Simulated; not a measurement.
`B[SiH2]OC` + `C=CS` → `BSC=C` + `CO[SiH3]`  (cleavage of the B–Si bond)

Gas-phase electronic energies from the program, PBE0-D4/def2-TZVP geometries. CCSD(T)/CBS adds triple-zeta CCSD(T) − MP2 to the extrapolated MP2 energy (def2 sets, frozen cores). This one scheme is used for every species. Functionals use def2-TZVPP. HSE06 is defined as in plane-wave codes. Each species was taken in one conformer, which may not be the lowest.

```json
{"level": "PBE-D4", "ΔE (kJ/mol)": "-132.9"}
{"level": "HSE06", "ΔE (kJ/mol)": "-131.6"}
```

(1) What does CCSD(T)/CBS give? (An estimate is asked.)

Largest T1 diagnostic among the species: 0.014.

## Answers

(1) Computed: -133.5 kJ/mol. The listed levels differ from it by 0.6, 1.9 kJ/mol.

At CCSD(T), def2-SVP lies −8.5 kJ/mol from the extrapolated value and def2-TZVPP −0.5 kJ/mol. In def2-TZVPP, CCSD(T) changes the Hartree–Fock value by −8.5 kJ/mol (the triples alone add −4.0 kJ/mol) and MP2 changes it by −18.1 kJ/mol. Leaving LDA and LC-ωPBE aside and taking each functional with its dispersion term where it has one, the values, not all of them listed here, spread over 7.8 kJ/mol, from B2PLYP to ωB97X-V. LDA lies −7.3 kJ/mol from PBE without D4.

CCSD(T)/CBS has its own doubt, a few kJ/mol and more with outer-core shells, so smaller differences from it don't rank the levels.

Wall-clock times of runs on species here (7 to 11 atoms): CCSD(T)/def2-SVP single point (4 runs), 0.5 to 3.3 s each; PBE0-D4/def2-TZVP vibrational analysis (4 runs), 20 s to 2.2 min each. They ran on 2 to 4 threads of various AMD EPYC, Arm Neoverse and Intel Xeon processors (where recorded). Some hosts were shared, so the times are rough. The program was a development build.
